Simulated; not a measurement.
Relaxation of a periodic cell of 17 atoms, CuSi₁₆ (host Si, host structure diamond, interstitial Cu), to a largest force component of 0.03 eV/Å in at most 60 steps.

Level of theory: DFT PBE, scalar-relativistic, plane waves, PAW. Settings: PAW set soft_1, cutoff 420 eV, k mesh 2x2x2, gaussian smearing 0.05 eV, spin collinear.

```xyz
17
Lattice="0.0000 5.4300 5.4300 5.4300 0.0000 5.4300 5.4300 5.4300 0.0000" Properties=species:S:1:pos:R:3
Si 0.000 0.000 0.000
Si 1.357 1.357 1.357
Si 2.715 2.715 0.000
Si 4.072 4.072 1.357
Si 2.715 0.000 2.715
Si 4.072 1.357 4.072
Si 5.430 2.715 2.715
Si 6.787 4.072 4.072
Si 0.000 2.715 2.715
Si 1.357 4.072 4.072
Si 2.715 5.430 2.715
Si 4.072 6.787 4.072
Si 2.715 2.715 5.430
Si 4.072 4.072 6.787
Si 5.430 5.430 5.430
Si 6.787 6.787 6.787
Cu 6.028 6.081 8.822
```

Question: Where does it end, and by what steps?

Answer: The forces met the threshold. Limits of this set-up: coarse k mesh, a small cell, in which the defect meets its images. After 3 steps the energy has fallen by 0.508 eV; Si13 moved furthest, 0.21 Å.

| step | energy less start (eV) | largest force component (eV/Å) | accepted |
| --- | --- | --- | --- |
| 0 | 0.0000 | 2.017 | yes |
| 1 | -0.3819 | 0.851 | yes |
| 2 | -0.4994 | 0.120 | yes |
| 3 | -0.5077 | 0.023 | yes |

```xyz
17
Lattice="0.0000 5.4300 5.4300 5.4300 0.0000 5.4300 5.4300 5.4300 0.0000" Properties=species:S:1:pos:R:3
Si -0.053 -0.050 0.069
Si 1.319 1.322 1.366
Si 2.617 2.620 -0.094
Si 3.961 3.964 1.250
Si 2.697 0.043 2.759
Si 3.990 1.418 4.135
Si 5.377 2.782 2.667
Si 6.749 4.080 4.038
Si 0.040 2.699 2.760
Si 1.415 3.993 4.135
Si 2.779 5.380 2.667
Si 4.077 6.752 4.038
Si 2.835 2.838 5.555
Si 4.182 4.184 6.901
Si 5.470 5.473 5.416
Si 6.845 6.848 6.710
Cu 6.029 6.033 8.750
```

Whether the end is a true minimum wasn't checked by a vibrational analysis.

Run time: 30 s on 2 threads of AMD EPYC 7B13 (Zen 3), with other jobs on the host, peak memory 0.8 GiB.
